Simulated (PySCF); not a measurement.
**Correlation energy of Rn⁺ (radon, charge +1)**

[Xe] 4f14 5d10 6s2 6p5, 2P determinant. Calculation: PySCF 2.14, in cc-pVTZ-PP with ECP60MDF (5s4p3d1f, 39 functions); scalar relativity through the core potential. Frozen: 5s2 5p6 5d10; 7 electrons correlated.

MP2 pair energies summed by pair of shells (mhartree):

```tsv
pair	energy	share (%)
6p-6p	-62.80	63.2
6s-6p	-31.48	31.7
6s-6s	-5.14	5.2
```

Total MP2 correlation energy: -99.42 mhartree.

Same-spin part -22.62 and opposite-spin part -76.81 mhartree; SCS-MP2 scales them by 1/3 and 6/5 to -99.71 mhartree.

```csv
level,correlation energy (mhartree)
CCSD,-115.12
(T),-2.74
CCSD(T),-117.86
```

Diagnostics: T1 = 0.0051, D1 = 0.0147, largest double amplitude 0.039.

Spin-orbit coupling, absent here, splits the open shell strongly.

Cost of the coupled-cluster step: 0.37 s of wall time on 1 thread of Neoverse-V2 (shared host), for 7 correlated electrons.
